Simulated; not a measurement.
Relaxation path of SiH(OH)3 (start shape: square planar, trans H/O, O/O). Calculation: PBE0/def2-TZVP, restricted.

```xyz
8

Si     0.3095     0.0000     0.1099
H      1.6931     0.0000     0.1099
O      0.3095     1.7247     0.1099
H      0.3095     2.1346    -0.7692
O     -1.4152     0.0000     0.1099
H     -1.8252     0.0000    -0.7692
O      0.3095    -1.7247     0.1099
H      0.3095    -2.1346     0.9890
```
Charge 0, spin multiplicity 1.

Energy above the end point at the optimiser's evaluations (trial steps that it rejected included):

| evaluation | kcal/mol |
|---|---|
| 1 | 90.70 |
| 2 | 85.97 |
| 4 | 69.38 |
| 5 | 59.48 |
| 6 | 48.63 |
| 7 | 37.13 |
| 9 | 14.31 |
| 10 | 6.63 |
| 11 | 2.38 |
| 12 | 1.25 |
| 14 | 0.82 |
| 15 | 0.21 |
| 16 | 0.09 |
| 17 | 0.04 |
| 19 | 0.02 |
| 20 | 0.02 |
| 21 | 0.01 |
| 22 | 0.01 |
| 24 | 0.00 |
| 25 | 0.00 |

Distances along the way (Å):

```csv
evaluation,Si1–O7,Si1–H2,Si1–O3
1,1.72,1.38,1.72
5,1.68,1.53,1.67
10,1.65,1.48,1.65
15,1.63,1.47,1.63
20,1.63,1.47,1.63
25,1.63,1.48,1.63
```

Outcome: the intended bonds are there, in a shape that is tetrahedral; minimum (C1).
